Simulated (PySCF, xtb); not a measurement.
Al(Cl)(OMe)(SeH) (CH4AlClOSe), SMILES C[O][Al]([Cl])[SeH].

GFN2-xTB (xtb) at its own geometry gives an orbital gap of 3.50 eV and a dipole moment of 1.61 D.

Geometry optimised at ωB97X-D3(BJ)/def2-SVP. The values are those of a single conformer.

Q: What does PySCF with HF/def2-TZVP give? (The exact figures need the calculation; the answer reports its results.)

A: gap 12.37 eV (levels -10.05 and 2.32 eV), dipole 0.92 D.
